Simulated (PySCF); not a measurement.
An unknown gives this computed stick spectrum. Method: TDDFT B3LYP/def2-SVPD, vertical, gas phase, core orbitals frozen in the response (PySCF 2.14.0, density-fitted response routines). Geometries: PBE0-D3(BJ)/def2-SVP, one conformer each.

| state | ν̃ (cm⁻¹) | f | main configurations (H = HOMO, L = LUMO) |
| --- | --- | --- | --- |
| S1 | 52840 | 0.032 | H→L (96%) |
| S2 | 56910 | 0.014 | H-1→L (93%) |
| S3 | 57420 | 0.014 | H→L+1 (92%) |
| S4 | 58610 | 0.0066 | H→L+2 (91%) |
| S5 | 60270 | 0.180 | H→L+3 (73%), H-2→L (14%) |
| S6 | 61760 | 0.0097 | H-1→L+1 (91%) |
| S7 | 61930 | 0.0014 | H→L+5 (82%) |
| S8 | 62590 | 0.021 | H→L+4 (74%), H-1→L+2 (9%) |
| S9 | 62780 | 0.067 | H-2→L (43%), H-1→L+2 (24%), H→L+4 (12%) |
| S10 | 63270 | 0.065 | H-1→L+3 (52%), H-1→L+2 (34%) |

Triplets computed (Tamm–Dancoff): 5.89, 6.37, 6.84, 6.88 eV.

Orbital energies (eV): HOMO-3 -9.26, HOMO-2 -9.21, HOMO-1 -8.45, HOMO -7.94, LUMO -0.52, LUMO+1 0.06, LUMO+2 0.19.

**Question.** Which candidate is it? All have the formula C4H9F3Si2.
A. `C(F)(F)=C([C@@H]([SiH3])C[SiH3])F`
B. `FC(F)(F)[SiH2][SiH2]C1CC1`
C. `C[SiH2]/C=C(\[SiH3])C(F)(F)F`
D. `C[SiH2]/C=C(/[SiH3])C(F)(F)F`
E. `[SiH2]1C[SiH2]C1CC(F)(F)F`

**Answer.** B. Its S1, at 6.55 eV, is the highest among the candidates; the nearest of the others has S1 at 6.27 eV. S1 is HOMO→LUMO (96%). Löwdin shares by element: HOMO silicon 42%, carbon 29% or more (atoms not listed hold the other 29%); LUMO silicon 51%, hydrogen 14% or more (atoms not listed hold the other 35%). At the same level the other candidates give, for their lowest levels:
- `FC(F)(F)CC1[SiH2]C[SiH2]1`: 6.27 eV (f 0.001); 6.77 eV (f 0.008); 7.09 eV (f 0.059); 7.23 eV (f 0.033); 7.27 eV (f 0.000); T1 6.08 eV; HOMO -7.74, LUMO -0.40 eV
- `FC(F)=C(F)[C@@H]([SiH3])C[SiH3]`: 5.88 eV (f 0.007); 6.35 eV (f 0.089); 6.64 eV (f 0.017); 6.70 eV (f 0.068); 6.85 eV (f 0.013); T1 4.41 eV; HOMO -6.97, LUMO -0.28 eV
- `C[SiH2]/C=C(/[SiH3])C(F)(F)F`: 5.50 eV (f 0.001); 6.07 eV (f 0.401); 6.38 eV (f 0.004); 6.86 eV (f 0.040); 6.96 eV (f 0.014); T1 3.93 eV; HOMO -8.19, LUMO -1.84 eV
- `C[SiH2]/C=C(\[SiH3])C(F)(F)F`: 5.72 eV (f 0.005); 6.08 eV (f 0.287); 6.59 eV (f 0.021); 6.92 eV (f 0.015); 7.00 eV (f 0.021); T1 3.96 eV; HOMO -8.19, LUMO -1.80 eV

Shape of the structure used: `[F:1][C:2]([F:3])([F:4])[SiH2:5][SiH2:6][CH:7]1[CH2:8][CH2:9]1`: F1–C2–Si5–Si6 62°, C2–Si5–Si6–C7 -179°, Si5–Si6–C7–C8 -80°.

Time and hardware: 5 timed runs behind this (TDDFT B3LYP/def2-SVPD; inputs of 18 atoms) needed 3.4 to 16 min of wall time each (median 5.5 min), on one thread of Arm Neoverse N1 or Arm Neoverse V2. The hosts were shared with other jobs.
